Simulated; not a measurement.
Computed with an electronic-structure code on PBE0-D4/def2-TZVP structures; ΔE is electronic, products minus reactants. CCSD(T)/CBS is the MP2 limit (def2-TZVPP, def2-QZVPP) plus CCSD(T) − MP2 in def2-TZVPP, frozen cores. Functionals use def2-TZVPP. Each species was taken in one conformer, which may not be the lowest.

Reaction (formal exchange of groups at a C–B bond): `C=CBC=C` + `[CH3][AlH][Cl]` → `C=C[CH2][AlH][Cl]` + `BC=C`

| species | r2SCAN energy (Eh) |
| --- | --- |
| `C=CBC=C` | -181.38103 |
| `[CH3][AlH][Cl]` | -743.16599 |
| `C=C[CH2][AlH][Cl]` | -820.54231 |
| `BC=C` | -103.98434 |

Task: Work out ΔE.

Result: ΔE = (-820.54231) + (-103.98434) − (-181.38103) − (-743.16599) = 0.02037 Eh = +12.8 kcal/mol. CCSD(T)/CBS gives +14.4 kcal/mol.

Largest T1 diagnostic among the species: 0.011.

In def2-TZVPP, CCSD(T) changes the Hartree–Fock value by −4.0 kcal/mol (the triples alone add −0.7 kcal/mol) and MP2 changes it by −5.1 kcal/mol. The D4 term adds −1.6 kcal/mol with B3LYP and −0.8 kcal/mol with PBE0; it sums over pairs of atoms, weighted by their polarisabilities, and B3LYP, whose exchange is more repulsive, gets the larger term.

B3LYP here is the variant with VWN-RPA as its local correlation; programs differ in this.

Wall-clock times of runs on species here (7 to 12 atoms): PBE0-D4/def2-TZVPP single point (4 runs), 2 to 2.9 s each; PBE0-D4/def2-TZVP vibrational analysis (3 runs), 58 s to 2.5 min each. They ran on 2 to 4 threads of AMD EPYC 7B13 or Arm Neoverse V1 (where recorded). Some hosts were shared, and the program was a development build.
